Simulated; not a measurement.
Fractional charge and spin in the 6p shell of fermium: the spin-up occupation runs from 2 to 3 and the spin-down occupation from 2 to 3; the fullest corner is Fm3+, [Hg] 5f(up 5.5, down 5.5) 6p(up 3, down 3). All-electron calculation, scalar-relativistic Kohn-Sham, PBEsol, spin-polarised, spherical densities, point nucleus. Program: a radial shooting solver on a logarithmic mesh with Libxc functionals. Energy (eV) minus the two flat planes that join the four corners (they meet along the diagonal where the two added fractions sum to one electron); zero is where a piecewise linear energy would lie.

down \ up       2    2.25     2.5    2.75       3
2           0.000  -1.279  -1.701  -1.273   0.000
2.25       -1.279  -1.650  -1.173   0.147  -1.227
2.5        -1.701  -1.173   0.196  -1.131  -1.632
2.75       -1.273   0.147  -1.131  -1.585  -1.220
3           0.000  -1.227  -1.632  -1.220   0.000

Corners above the fullest one (they belong to Fm4+ and the next ion): (up 3, down 2) 59.562 eV, (up 2, down 3) 59.562 eV, (up 2, down 2) 133.24 eV. With half an added electron in each spin the energy lies 0.196 eV from the planes, and with half an added electron in spin up alone -1.701 eV. The planes are only a guide here: the flat-plane condition holds for ground states with one frontier orbital, while this shell lies below other occupied shells, so the corners above the fullest one are inner-hole states and not the ground states of those ions.

Cost: 15 timed runs behind this needed 0.49 to 0.51 s of wall time each (median 0.49 s), on one thread of Arm Neoverse N1. The hosts were shared with other jobs, which can slow a run.
